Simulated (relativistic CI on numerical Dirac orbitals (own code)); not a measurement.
Radial Dirac CI calculation of Mc IV.

Command:

```sh
python run_levels.py task.json out
```

Input:

```
atom Mc  Z=115  charge=3  electrons=112
nucleus A=290  rms_radius_fm=6.1036
hamiltonian dirac-coulomb  breit=on  qed=on  c_scale=1
orbitals kli  potential=per-configuration
slater_scale 1
correlation none
mixing on
grid step=0.0125 r_max=80.9
scf mixing=0.4 start=bare max_iterations=150 tolerance=2e-08 node_fill=0.05
configurations
  [Rn] 5f14 6d10 7s2
  [Rn] 5f14 6d10 7s 7p
  [Rn] 5f14 6d10 7p2
  [Rn] 5f14 6d10 7s 7d
  [Rn] 5f14 6d8 7s2 7p2
end
```

Output:

```
SCF 1: [Rn] 5f14 6d10 7s2
 iter      energy (Ha)   residual   last orbital (Ha)
    1    -45280.230161   2.58e+01   -152.08805
    2    -49240.242019   1.62e+01    -70.15900
    3    -49792.021093   2.18e+01     -2.55803
    4    -50220.148131   1.73e+01     -3.04086
    5    -50908.283917   2.69e+00     -0.57225
    6    -50946.009375   2.15e-01     -1.65553
    7    -50946.109745   2.74e-01     -1.41301
    8    -50946.366602   2.12e-01     -1.72352
    9    -50946.532064   9.82e-02     -1.68073
   10    -50946.517073   1.06e-01     -1.67537
   11    -50946.552820   6.95e-02     -1.68842
   12    -50946.580491   1.33e-02     -1.71670
   13    -50946.582356   8.89e-04     -1.73316
   14    -50946.582227   7.64e-04     -1.73569
   15    -50946.582128   6.56e-05     -1.73547
   16    -50946.582119   4.81e-05     -1.73558
   17    -50946.582129   1.56e-06     -1.73563
   18    -50946.582129   9.41e-07     -1.73563
   19    -50946.582128   2.00e-07     -1.73563
   20    -50946.582128   7.11e-09     -1.73563
SCF 2: [Rn] 5f14 6d10 7s 7p
 iter      energy (Ha)   residual   last orbital (Ha)
    1    -45278.388881   2.58e+01   -140.75894
    2    -49238.829526   1.62e+01    -63.40954
    3    -49802.776514   2.18e+01     -1.97487
    4    -50202.698615   1.76e+01     -2.31610
    5    -50902.968372   4.02e+00     -0.29679
    6    -50945.414831   3.13e-01     -1.25465
    7    -50945.516613   2.42e-01     -0.96441
    8    -50945.606988   2.91e-01     -0.93498
      ... 50 steps not shown
SCF 5: [Rn] 5f14 6d8 7s2 7p2
 iter      energy (Ha)   residual   last orbital (Ha)
    1    -45322.703154   2.57e+01   -140.75894
    2    -49246.902895   1.61e+01    -63.53466
    3    -49876.881963   2.18e+01     -1.99588
    4    -50234.395848   1.69e+01     -2.34189
    5    -50901.920218   3.02e+00     -0.32846
    6    -50944.153515   4.03e-01     -1.23593
    7    -50944.167307   2.65e-01     -1.01204
    8    -50944.806054   1.81e-01     -1.01052
    9    -50944.915438   1.21e-01     -1.06204
   10    -50944.953749   6.77e-02     -1.07788
   11    -50944.969337   2.55e-02     -1.11102
   12    -50944.974481   1.68e-03     -1.12969
   13    -50944.975068   2.42e-03     -1.13247
   14    -50944.974781   2.92e-05     -1.13005
   15    -50944.974782   3.35e-06     -1.13007
   16    -50944.974782   9.41e-07     -1.13008
   17    -50944.974782   1.21e-08     -1.13008
orbital energies (Ha): 5f5/2 -5.3087  5f7/2 -5.0214  6s -7.5068  6p1/2 -5.9407  6p3/2 -3.8484  6d3/2 -2.0099  6d5/2 -1.8255  7s -1.7356
configuration averages (Ha): Dirac-Coulomb, Breit, QED
  6d10 7s2                    -50946.582128   88.825200   62.662682
  6d10 7s 7p                  -50946.012451   88.824648   62.659791
  6d10 7p2                    -50945.364595   88.824082   62.656791
  6d10 7s 7d                  -50945.527445   88.822862   62.659371
  6d8 7s2 7p2                 -50944.974782   88.828956   62.665369
levels: no., configuration, term, J, E (cm-1), weight
   1 6d10 7s2               1S   0                0.0  0.98
   2 6d10 7s 7p             3P*  0            73899.2  1.00
   3 6d10 7s 7p             3P*  1            85302.3  0.83
   4 6d10 7s 7p             3P*  2           145592.8  1.00
   5 6d10 7s 7p             1P*  1           164548.7  0.83
   6 6d10 7p2               3P   0           184734.2  0.70
   7 6d8 7s2 7p2            3F   4           217453.8  0.35
   8 6d8 7s2 7p2            3P   2           226403.5  0.21
   9 6d10 7s 7d             1D   2           229528.0  0.71
  10 6d10 7s 7d             3D   1           231740.6  0.97
  11 6d10 7s 7d             3D   2           233203.6  0.97
  12 6d10 7s 7d             3D   3           236366.8  1.00
  13 6d10 7p2               3P   1           240944.3  0.94
  14 6d8 7s2 7p2            3P   0           246840.3  0.53
lowest total energy -50795.117077 Ha
end: converged
```

Against the reference input this run has: start potential bare. The reference run ends at -50795.117077 Ha with Breit and QED terms. The change (start potential bare) leaves the energy and the levels as they were.

With so few configurations and no correlation, terms lie too far apart (by 10 to 50 % or more near neutrality), their order can be wrong, and levels of other configurations are missing.
